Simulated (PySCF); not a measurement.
## Cost against result

Saddle point of CH7ClOSi, closed shell (CH₆OSi ([CH3][O][SiH3]) + HCl → SiH₃Cl ([SiH3][Cl]) + CH₄O ([CH3][OH]); bonds formed: Si1–Cl8, O2–H7; bonds broken: Si1–O2, H7–Cl8), PBE0-D4/def2-TZVP structure:

```tsv
atom	x (Å)	y (Å)	z (Å)
Si1	-0.9564	0.2532	0.9436
O2	0.6325	0.1283	0.0209
C3	0.8973	-0.8054	-1.0347
H4	-0.8956	0.5255	2.3923
H5	-2.1612	0.6194	0.1701
H6	-1.0090	-1.2553	0.9033
H7	0.8119	1.1033	-0.1556
Cl8	-0.2028	2.5464	0.5997
H9	1.9758	-0.8773	-1.1624
H10	0.4891	-1.7629	-0.7205
H11	0.4182	-0.4753	-1.9568
```

Barriers are electronic and count from the start structure reached by relaxing down the imaginary mode.

PySCF 2.14 with density fitting (its default auxiliary sets; JK sets also for MP2 and CCSD(T)); basis: as named in each row; cores frozen in the correlated methods. B3LYP uses VWN-RPA correlation. Extrapolation: Hartree–Fock as exp(−7.88 √X), correlation as X^−2.97.

Times are rough, for one single point on 4 threads of a shared host (Arm Neoverse V1).

The estimate by CCSD(T) at an estimated basis limit (MP2 extrapolated from triple and quadruple zeta, plus CCSD(T) − MP2 in triple zeta) is 18.53 kcal/mol.

```tsv
method	basis	time (s)	barrier (kcal/mol)	method less estimate
HF	STO-3G	under 1	10.01	-8.51
B3LYP-D4	6-31G	4	11.04	-7.49
PBE0-D4	def2-SVP	6	15.92	-2.61
PBE-D4	def2-SVP	6	14.69	-3.84
MP2	def2-QZVPP	9	18.50	-0.03
SPW92	def2-TZVPP	15	10.67	-7.85
PBE0-D4	def2-TZVPP	17	16.47	-2.06
B3LYP-D4	def2-TZVPP	18	19.76	1.23
BHLYP-D4	def2-TZVPP	18	20.85	2.32
PBE-D4	def2-TZVPP	19	15.41	-3.12
CCSD(T)	def2-SVP	41	24.11	5.58
r2SCAN-D4	def2-TZVPP	45	16.86	-1.67
wB97M-V	def2-TZVPP	250	17.50	-1.03
CCSD(T)	def2-TZVPP	1000	20.63	2.10
```

All methods are single points on the PBE0-D4 structures.

No T1 diagnostic of these runs exceeds 0.011.

Hydrogen chloride, the by-product of chloride precursors, can attack films and sites by steps of this kind.

Labels in which every atom is bracketed show which atoms are joined, not bond orders.
